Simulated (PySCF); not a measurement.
CrO3, SMILES [O]=[Cr](=[O])=[O], multiplicity 1. Atoms are numbered in the order given.

```xyz
4

Cr     0.0000     0.0000    -0.1957
O      1.3003    -0.7508     0.1957
O     -1.3003    -0.7508     0.1957
O      0.0000     1.5015     0.1957
```

Coordinates come from a PBE0-D3(BJ)/def2-SVP optimisation. The multiplicity is an assumed one; other spin states were not compared. The isomer is the one that the SMILES or the coordinates give; other isomers of the formula were not compared.

Level of theory: PBE/def2-TZVPD (PySCF).

Mulliken values depend strongly on the basis, most of all with diffuse functions as here. ESP charges are fitted to the potential on shells at 1.4 to 2.0 van der Waals radii. Atomic charges (e):

```tsv
atom	meta-Löwdin	ESP fit	IAO	Mulliken
Cr1	1.30	1.51	1.39	1.76
O2	-0.43	-0.50	-0.46	-0.59
O3	-0.43	-0.50	-0.46	-0.59
O4	-0.43	-0.50	-0.46	-0.59
```
